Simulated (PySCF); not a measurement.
Someone meant to run SVWN5/3-21G (PySCF) on ClSr (SMILES [Cl][Sr+]), charge +1, singlet, at a GFN2-xTB geometry (such geometries of metal compounds can be far from the true shape) (all electrons, no relativity).

Input for PySCF:
```python
from pyscf import gto, scf, dft

mol = gto.Mole()
mol.atom = '''
    Sr   -0.000000   -0.000000   -0.768114
    Cl    0.000000    0.000000    1.716961
'''
mol.basis = '3-21g'
mol.charge = 1
mol.spin = 0
mol.verbose = 4
mol.build()

mf = dft.RKS(mol)
mf.xc = 'lda,vwn'
mf.max_cycle = 2
mf.kernel()
```

It wrote (shortened):

```
number of shells = 19
number of NR pGTOs = 93
number of NR cGTOs = 39
basis = 3-21g
ecp = {}

******** <class 'pyscf.dft.rks.RKS'> ********
method = RKS
initial guess = minao
damping factor = 0
level_shift factor = 0
DIIS = <class 'pyscf.scf.diis.CDIIS'>
diis_start_cycle = 1
diis_space = 8
diis_damp = 0
SCF conv_tol = 1e-09
SCF conv_tol_grad = None
SCF max_cycles = 2
direct_scf = True
direct_scf_tol = 1e-13
XC library pyscf.dft.libxc version 7.1.2
    S. Lehtola, C. Steigemann, M. J. T. Oliveira, and M. A. L. Marques,  SoftwareX 7, 1–5 (2018)
XC functionals = lda,vwn
    P. A. M. Dirac,  Math. Proc. Cambridge Philos. Soc. 26, 376 (1930)
    F. Bloch,  Z. Phys. 57, 545 (1929)
    S. H. Vosko, L. Wilk, and M. Nusair,  Can. J. Phys. 58, 1200 (1980)
radial grids:
    Treutler-Ahlrichs [JCP 102, 346 (1995); DOI:10.1063/1.469408] (M4) radial grids

becke partition: Becke, JCP 88, 2547 (1988); DOI:10.1063/1.454033
pruning grids: <function nwchem_prune>
grids dens level: 3
symmetrized grids: False
atomic radii adjust function: <function treutler_atomic_radii_adjust>
small_rho_cutoff = 0
Set gradient conv threshold to 3.16228e-05
Initial guess from minao.
tot grids = 40792
init E= -3567.6786188764
  HOMO = -0.385611954562739  LUMO = -0.148014757906719  gap/eV = 6.46535
cycle= 1 E= -3571.24362493752  delta_E= -3.57  |g|= 0.355  |ddm|= 1.91
  HOMO = -0.273985872850218  LUMO = -0.255483216485408  gap/eV = 0.50348
cycle= 2 E= -3570.36548306757  delta_E= 0.878  |g|=  1.4  |ddm|= 3.83
SCF not converged.
SCF energy = -3570.36548306757
```

Question: What went wrong, and how is it mended?

Answer: max_cycle is too small for the SCF. The run doesn't converge: `SCF not converged.`. Mend: leave the default of 50.
```diff
 mf.xc = 'lda,vwn'
-mf.max_cycle = 2
 mf.kernel()
```
The mended run converges to -3571.29593 Eh.
